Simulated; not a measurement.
Values are calculated unless marked as measured or tabulated.
Species: Co2+. Configuration: [Ar] 3d6.75 4s0.25 (fractional occupations, a model configuration). Level of theory: scalar-relativistic Kohn-Sham, SCAN, spin-polarised, spherical densities, finite nucleus; open shells are filled with parallel spins first; meta-GGA in the generalised Kohn-Sham scheme; Fermi nuclear charge, rms radius 3.7875 fm (a radial shooting solver on a logarithmic mesh with Libxc functionals).

Unscreened Slater integrals over Kohn-Sham orbitals (hartree). They are taken over the spin-up orbitals.

\begin{tabular}{lr}
integral & value \\ \hline
F0(4s,4s) & 0.38073 \\
F0(4s,3d) & 0.47627 \\
G2(4s,3d) & 0.059466 \\
F0(4s,3p) & 0.48669 \\
G1(4s,3p) & 0.031960 \\
F0(4s,3s) & 0.48888 \\
G0(4s,3s) & 0.022849 \\
F0(3d,3d) & 0.94107 \\
F2(3d,3d) & 0.43333 \\
F4(3d,3d) & 0.26919 \\
F0(3d,3p) & 1.0172 \\
F2(3d,3p) & 0.47941 \\
G1(3d,3p) & 0.59359 \\
G3(3d,3p) & 0.35955 \\
F0(3d,3s) & 1.0395 \\
G2(3d,3s) & 0.45065 \\
F0(3p,3p) & 1.1139 \\
F2(3p,3p) & 0.55774 \\
F0(3p,3s) & 1.1399 \\
G1(3p,3s) & 0.75594 \\
F0(3s,3s) & 1.1684 \\
\end{tabular}

Derived for the open shells (J is the average intra-shell exchange parameter used in DFT+U). 3d: Racah B = F2/49 - 5 F4/441 = 0.005792 hartree, C = 35 F4/441 = 0.02136 hartree, C/B = 3.69, F4/F2 = 0.621, J = (F2 + F4)/14 = 0.05018 hartree.

Timing: the calculation behind this took 0.17 s on one thread (processor not recorded).
